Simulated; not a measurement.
Consider the formal exchange of groups at the In–S bond: `C[O][In]([CH3])[SH]` + `CC(N)N` → `C[O][In]([CH3])[NH2]` + `CC(N)S`.

Program: an electronic-structure code. Geometries: PBE0-D4/def2-TZVP. ΔE: electronic, gas phase. CCSD(T)/CBS adds triple-zeta CCSD(T) − MP2 to the extrapolated MP2 energy (def2 sets, frozen cores). DFT in def2-TZVPP. def2 core potentials past Kr. For In outer-core shells are correlated without core-valence functions, which leaves a few kJ/mol of doubt a bond. One conformer a species, not always the lowest.

CCSD(T)/CBS gives +76.8 kJ/mol.

(1) Another level gave +88.0 kJ/mol. Which?
A. MP2/def2-TZVPP
B. CCSD/def2-TZVPP
C. BHLYP-D4/def2-TZVPP
D. HF/def2-TZVPP

Largest T1 diagnostic among the species: 0.015.

## Answers

(1) C. BHLYP-D4 88.0, CCSD/def2-TZVPP 83.0, HF/def2-TZVPP 96.6, MP2/def2-TZVPP 78.1 kJ/mol.

In def2-TZVPP, CCSD(T) changes the Hartree–Fock value by −15.6 kJ/mol (the triples alone add −2.0 kJ/mol) and MP2 changes it by −18.5 kJ/mol. At CCSD(T), def2-SVP lies +22.4 kJ/mol from the extrapolated value and def2-TZVPP +4.2 kJ/mol. Leaving LDA and LC-ωPBE aside and taking each functional with its dispersion term where it has one, the values, not all of them listed here, spread over 13.6 kJ/mol, from BLYP-D4 to B97M-V.

CCSD(T)/CBS has its own doubt, a few kJ/mol and more with outer-core shells, so smaller differences from it don't rank the levels.

Wall times of runs on species here (11 to 13 atoms): BLYP-D4/def2-TZVPP single point (4 runs), 2.8 to 5.5 s each on 2 threads, plus one NVIDIA H100 GPU for 2 of the runs; PBE0-D4/def2-TZVP vibrational analysis (4 runs), 90 s to 3.5 min each on 2 threads, plus one NVIDIA H100 GPU for 2 of the runs. They ran on various AMD EPYC, Arm Neoverse and Intel Xeon processors. The hosts and some GPUs were shared, and the program was a development build.
